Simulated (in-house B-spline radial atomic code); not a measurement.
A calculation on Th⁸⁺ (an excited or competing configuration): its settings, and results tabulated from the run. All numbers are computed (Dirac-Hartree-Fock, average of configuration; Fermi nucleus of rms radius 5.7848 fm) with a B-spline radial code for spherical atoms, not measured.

Command:
```bash
python run_scf.py task.json out
```
Settings (nuclear radius in fm, mass in u):
```
Z                90
configuration    [Kr] 4d9 4f14 5s2 5p6 5d10 6s2 6p2 8s1
hamiltonian      dirac
method           hf
spin_polarised   False
nucleus          fermi
rms_radius       5.7848
atomic_mass      232.03805
speed_of_light   137.035999084
```

Output (hartree, bohr):
```
 radial grid: 70 intervals, B-splines of order 8, outer radius 34.9425 bohr

 iter        energy (Eh)    residual
    1      -26449.788449    1.55e+00
    2      -26466.103906    4.42e-01
    3      -26468.505593    1.36e-01
    4      -26468.684620    4.64e-02
    5      -26468.706673    1.17e-02
    6      -26468.708470    4.63e-03
    7      -26468.708640    2.34e-04
    8      -26468.708640    2.20e-05
    9      -26468.708640    8.32e-07

 total energy                    -26468.70864
 kinetic                           32000.1214
 electron-nucleus                 -67553.0725
 electron-electron                  9084.2424

 first-order corrections (not in the total)
   Gaunt                            38.7367
   retardation                      -4.0902
   frequency dependence             -0.9002
   self-energy                      30.8359
   Uehling                          -7.4347
   Wichmann-Kroll                    0.3859
   recoil                            0.0361

 orbital      occ     eigenvalue          <r>       <r^2>       <1/r>       <r^4>     <1/r^2>       r_max    small
 1s1/2      2.000     -4063.7401    0.0141041 0.000278625     117.798 2.20479e-07     37257.7    0.008454  1.21e-01
 2s1/2      2.000      -763.8265    0.0584422  0.00411667     29.6571 3.02296e-05     5804.57     0.05018  2.84e-02
 2p1/2      2.000      -735.1837    0.0475233  0.00285681     29.5702 1.74882e-05      1846.6     0.03607  2.85e-02
 2p3/2      4.000      -608.8582    0.0574362  0.00402113     22.2055 3.18252e-05     676.741     0.04471  2.43e-02
 3s1/2      2.000      -198.2083     0.151874   0.0265569      10.831  0.00107222     1365.95      0.1414  9.74e-03
 3p1/2      2.000      -185.2441      0.14301   0.0239639     10.7265 0.000917196     449.108      0.1312  9.68e-03
 3p3/2      4.000      -155.9792     0.160792   0.0300721     8.79161  0.00141988     167.654      0.1483  8.47e-03
 3d3/2      4.000      -135.4187     0.139205   0.0227567     8.66786 0.000916955     94.6249      0.1145  8.32e-03
 3d5/2      6.000      -129.4592      0.14451   0.0243974     8.26758  0.00104028     84.2233      0.1191  8.00e-03
 4s1/2      2.000       -54.9887     0.330413    0.123287     4.63646    0.021755      367.86       0.315  3.50e-03
 4p1/2      2.000       -49.1118     0.329366    0.123478     4.52539    0.022328     119.812      0.3114  3.40e-03
 4p3/2      4.000       -41.4234     0.363534     0.15011     3.88281   0.0328645     45.8347       0.344  2.97e-03
 4d3/2      3.600       -32.1149     0.363164    0.152329     3.68615   0.0363614     24.7278       0.333  2.74e-03
 4d5/2      5.400       -30.6784     0.373808     0.16117     3.54727   0.0406269     22.0528      0.3427  2.62e-03
 4f5/2      6.000       -18.2945     0.362738    0.153979     3.27808    0.042233     13.0355      0.2931  2.28e-03
 4f7/2      8.000       -17.9307     0.367893    0.158226     3.22639   0.0444783     12.5849      0.2974  2.24e-03
 5s1/2      2.000       -15.8558     0.692744    0.535474     2.03884    0.400068     91.1122      0.6571  1.09e-03
 5p1/2      2.000       -13.4960     0.722074    0.584279     1.93044    0.484859     28.3629      0.6775  1.00e-03
 5p3/2      4.000       -11.6744     0.792603    0.703275     1.70306    0.700886     11.1271      0.7436  8.63e-04
 5d3/2      4.000        -8.0542      0.87617    0.868991     1.52231      1.1148     5.60697      0.8039  7.26e-04
 5d5/2      6.000        -7.7714     0.901095    0.918545     1.47107     1.24349     5.00855      0.8268  6.91e-04
 6s1/2      2.000        -5.5056      1.41468     2.21778    0.946384     6.71064     22.9009       1.351  3.28e-04
 6p1/2      0.667        -4.7723      1.51796     2.55648    0.875979     8.95424     6.91888       1.445  2.90e-04
 6p3/2      1.333        -4.3449      1.64689     3.00362    0.791963     12.2666     2.81779       1.576  2.52e-04
 8s1/2      1.000        -1.6658      4.11779      18.751    0.323672     457.461     3.49958       4.305  6.79e-05
```

Cost of the run: 1.3 s on 1 thread of Intel(R) Xeon(R) Platinum 8488C, with other jobs on the host.

For the Dirac Hamiltonian the kinetic term is c α·p + (β - 1)c².
